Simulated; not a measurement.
Basis sets compared for NbCp2Me(CH2) (C₁₂H₁₅Nb). Total charge 0; singlet. Geometry PBE-D4/def2-SVP. The program on 2 threads of AMD EPYC 7R13 on a shared host and a share (18 GiB) of an NVIDIA H100 80GB HBM3; times are rough, and most runs start from earlier orbitals.

Cartesian coordinates in Å:
```
Nb -0.161 -0.022 0.030
C 0.231 2.201 -0.810
C 1.342 1.903 0.046
C 0.852 1.777 1.372
C -0.561 1.989 1.345
C -0.945 2.274 -0.003
H 0.280 2.381 -1.890
H 2.385 1.774 -0.270
H 1.450 1.545 2.259
H -1.231 1.940 2.211
H -1.954 2.508 -0.356
C -0.365 -2.281 -0.855
C 1.034 -2.061 -0.653
C 1.445 -1.017 -1.522
C 0.300 -0.585 -2.269
C -0.816 -1.383 -1.873
H -0.981 -3.011 -0.319
H 1.674 -2.597 0.056
H 2.456 -0.597 -1.593
H 0.287 0.193 -3.041
H -1.830 -1.315 -2.278
C 0.577 -0.993 1.949
H 0.228 -2.043 2.001
H 0.152 -0.471 2.829
H 1.685 -0.991 2.047
C -2.100 -0.317 0.456
H -2.682 -1.209 0.150
H -2.753 0.408 0.981
```

In the def2 sets Nb takes a core potential; there is no spin–orbit coupling. Single mean-field runs in def2-TZVP are fitted with def2-universal-jkfit. The restricted singlet is unstable towards broken spin symmetry in Hartree–Fock (as tested in another run); at PBE-D4/def2-SVP, PBE0-D4/def2-SVP, PBE0-D4/def2-TZVP this wasn't settled.

Binding counts from free atoms (Nb sextet, C triplet, H doublet) in the same basis, without a counterpoise term.

| level | functions | energy (Eh) | HOMO (eV) | LUMO (eV) | binding per atom (eV) | wall time |
| --- | --- | --- | --- | --- | --- | --- |
| PBE-D4/def2-SVP | 274 | -522.3889 | -4.42 | -1.14 | 4.93 | 9.5 s |
| PBE0-D4/def2-SVP | 274 | -522.4068 | -5.34 | -0.31 | 4.83 | 7 s |

Problem. Estimate the rows for PBE-D4/def2-TZVP, PBE0-D4/def2-TZVP.

Solution. 
```tsv
level	functions	energy (Eh)	HOMO (eV)	LUMO (eV)	binding per atom (eV)	wall time
PBE-D4/def2-TZVP	502	-522.8991	-4.51	-1.26	4.87	9.5 s
PBE0-D4/def2-TZVP	502	-522.9113	-5.38	-0.40	4.77	7 s
```
